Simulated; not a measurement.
Gas-phase electronic energies from the program, PBE0-D4/def2-TZVP geometries. CCSD(T)/CBS adds triple-zeta CCSD(T) − MP2 to the extrapolated MP2 energy (def2 sets, frozen cores). This one scheme is used for every species. DFT in def2-TZVPP. B3LYP here is the variant with VWN-RPA as its local correlation; programs differ in this. HSE06 is defined as in plane-wave codes. Each species was taken in one conformer, which may not be the lowest.

Consider the substitution at a C–S bond: `CCCCS` + `CC(N)=O` → `CCCCNC(C)=O` + H₂S.

| level | ΔE (kcal/mol) | difference from CCSD(T)/CBS |
| --- | --- | --- |
| PBE-D4 | 1.5 | 0.6 |
| revPBE-D4 | 1.4 | 0.5 |
| BLYP-D4 | 1.1 | 0.2 |
| r2SCAN-D4 | 1.2 | 0.3 |
| B97M-V | 1.1 | 0.2 |
| PBE0-D4 | 1.3 | 0.4 |
| B3LYP-D4 | 0.9 | 0.0 |
| r2SCANh-D4 | 1.2 | 0.3 |
| r2SCAN0-D4 | 1.2 | 0.3 |
| BHLYP-D4 | 0.7 | -0.2 |
| ωB97X-V | 0.7 | -0.2 |
| ωB97M-V | 1.0 | 0.1 |
| B2PLYP | 1.4 | 0.5 |
| PBE-QIDH | 1.4 | 0.5 |
| PBE | 2.2 | 1.3 |
| revPBE | 3.0 | 2.1 |
| BLYP | 2.1 | 1.2 |
| r2SCAN | 1.6 | 0.7 |
| PBE0 | 1.9 | 1.0 |
| B3LYP | 1.7 | 0.8 |
| r2SCANh | 1.6 | 0.7 |
| r2SCAN0 | 1.6 | 0.7 |
| HSE06 | 2.0 | 1.1 |
| BHLYP | 1.2 | 0.3 |
| CAM-B3LYP | 0.8 | -0.1 |
| LC-ωPBE | 1.5 | 0.6 |
| RPA@PBE/def2-TZVPP | -0.6 | -1.5 |
| HF/def2-SVP | -2.0 | -2.9 |
| MP2/def2-SVP | -1.9 | -2.8 |
| CCSD/def2-SVP | -2.8 | -3.7 |
| CCSD(T)/def2-SVP | -3.0 | -3.9 |
| HF/def2-TZVPP | 1.3 | 0.4 |
| MP2/def2-TZVPP | 1.0 | 0.1 |
| SCS-MP2/def2-TZVPP | 0.9 | 0.0 |
| CCSD(T)/def2-TZVPP | 0.1 | -0.8 |
| HF/def2-QZVPP | 1.3 | 0.4 |
| MP2/def2-QZVPP | 1.5 | 0.6 |
| SCS-MP2/def2-QZVPP | 1.4 | 0.5 |
| HF/CBS(def2) | 1.3 | 0.4 |
| MP2/CBS(def2) | 1.8 | 0.9 |
| CCSD(T)/CBS | 0.9 | 0 |

Largest T1 diagnostic among the species: 0.014.

The D4 term adds −0.8 kcal/mol with B3LYP and −0.6 kcal/mol with PBE0; it sums over pairs of atoms, weighted by their polarisabilities, and B3LYP, whose exchange is more repulsive, gets the larger term. At CCSD(T), def2-SVP lies −3.9 kcal/mol from the extrapolated value and def2-TZVPP −0.8 kcal/mol. Leaving LDA and LC-ωPBE aside and taking each functional with its dispersion term where it has one, the values, not all of them listed here, spread over 1.3 kcal/mol, from CAM-B3LYP-D4 to PBE-D4. LDA lies −2.5 kcal/mol from PBE without D4.

CCSD(T)/CBS has its own doubt, a few kJ/mol and more with outer-core shells, so smaller differences from it don't rank the levels.

Wall-clock times of runs on species here (3 to 21 atoms): PBE0-D4/def2-TZVPP single point (4 runs), 0.25 to 4.6 s each on 2 to 4 threads, plus one NVIDIA H100 GPU for one of the runs; LC-wPBE/def2-TZVPP single point (2 runs), 1.4 to 4.2 s each on 2 to 4 threads, plus one NVIDIA H100 GPU for one of the runs; wB97X-V/def2-TZVPP single point (4 runs), 0.45 to 12 s each on 2 to 4 threads, plus one NVIDIA H100 GPU for one of the runs; PBE0-D4/def2-TZVP vibrational analysis (3 runs), 2.9 s to 4.7 min each on 2 to 4 threads. They ran on AMD EPYC 7R13 or Arm Neoverse V1 (where recorded). Some hosts and some GPUs were shared with other jobs. The program was a development build.
